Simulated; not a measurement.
Program: an electronic-structure code. Geometries: PBE0-D4/def2-TZVP. ΔE: electronic, gas phase. CCSD(T)/CBS adds triple-zeta CCSD(T) − MP2 to the extrapolated MP2 energy (def2 sets, frozen cores). This one scheme is used for every species. DFT in def2-TZVPP. B3LYP here is the variant with VWN-RPA as its local correlation; programs differ in this. HSE06 is defined as in plane-wave codes. def2 core potentials past Kr. For In outer-core shells are correlated without core-valence functions, which leaves a few kJ/mol of doubt a bond. One conformer a species, not always the lowest.

Consider the ligand exchange at the In–C bond: `C[Si](C)(C)[CH2][In]([Cl])[Cl]` + `N=C=O` → `O=C=[N][In]([Cl])[Cl]` + tetramethylsilane.

```
             level  ΔE (kJ/mol)  difference from CCSD(T)/CBS
       LDA (SPW92)        -14.6                         16.4
            PBE-D4        -22.2                          8.8
         revPBE-D4        -25.5                          5.5
           BLYP-D4        -26.9                          4.1
         r2SCAN-D4        -30.8                          0.2
            B97M-V        -38.4                         -7.4
           PBE0-D4        -28.6                          2.4
        r2SCANh-D4        -32.0                         -1.0
        r2SCAN0-D4        -34.1                         -3.1
          HSE06-D4        -28.6                          2.4
          BHLYP-D4        -38.9                         -7.9
      CAM-B3LYP-D4        -37.1                         -6.1
           ωB97M-V        -32.9                         -1.9
            B2PLYP        -40.4                         -9.4
          PBE-QIDH        -36.9                         -5.9
               PBE        -29.7                          1.3
            revPBE        -36.1                         -5.1
            r2SCAN        -33.4                         -2.4
              PBE0        -35.8                         -4.8
             B3LYP        -43.1                        -12.1
           r2SCANh        -35.0                         -4.0
           r2SCAN0        -37.4                         -6.4
             HSE06        -35.7                         -4.7
             BHLYP        -51.4                        -20.4
         CAM-B3LYP        -45.2                        -14.2
           LC-ωPBE        -43.2                        -12.2
RPA@PBE/def2-TZVPP        -31.8                         -0.8
       HF/def2-SVP        -65.6                        -34.6
      MP2/def2-SVP        -43.2                        -12.2
     CCSD/def2-SVP        -45.4                        -14.4
  CCSD(T)/def2-SVP        -41.9                        -10.9
     HF/def2-TZVPP        -71.8                        -40.8
    MP2/def2-TZVPP        -29.2                          1.8
   CCSD/def2-TZVPP        -38.2                         -7.2
CCSD(T)/def2-TZVPP        -33.6                         -2.6
    MP2/def2-QZVPP        -28.0                          3.0
SCS-MP2/def2-QZVPP        -36.3                         -5.3
      HF/CBS(def2)        -72.7                        -41.7
     MP2/CBS(def2)        -26.6                          4.4
    CCSD/CBS(def2)        -35.6                         -4.6
       CCSD(T)/CBS        -31.0                            0
```

Largest T1 diagnostic among the species: 0.018.

From r2SCAN to r2SCAN0 (25 % exact exchange), in def2-TZVPP and without D4, ΔE moves by −4.0 kJ/mol. Leaving LDA and LC-ωPBE aside and taking each functional with its dispersion term where it has one, the values spread over 18.2 kJ/mol, from B2PLYP to PBE-D4. LDA lies +15.1 kJ/mol from PBE without D4.

CCSD(T)/CBS has its own doubt, a few kJ/mol and more with outer-core shells, so smaller differences from it don't rank the levels.

Wall-clock times of runs on species here (4 to 19 atoms): revPBE-D4/def2-TZVPP single point (4 runs), 1 to 7 s each on 2 to 4 threads, plus one NVIDIA H100 GPU for 2 of the runs; BHLYP-D4/def2-TZVPP single point (4 runs), 1.2 to 8 s each on 2 to 4 threads, plus one NVIDIA H100 GPU for 2 of the runs; CAM-B3LYP-D4/def2-TZVPP single point (4 runs), 1.2 to 8 s each on 2 to 4 threads, plus one NVIDIA H100 GPU for 2 of the runs; r2SCANh-D4/def2-TZVPP single point (4 runs), 2.2 to 14 s each on 2 to 4 threads, plus one NVIDIA H100 GPU for 2 of the runs; MP2/def2-QZVPP single point (3 runs), 9.5 to 12 s each on 2 to 4 threads, plus one NVIDIA H100 GPU for 2 of the runs; PBE0-D4/def2-TZVP vibrational analysis (2 runs), 16 to 96 s each on 2 to 4 threads. They ran on AMD EPYC 7R13 or Arm Neoverse V2 (where recorded). Some hosts and some GPUs were shared, and the program was a development build.
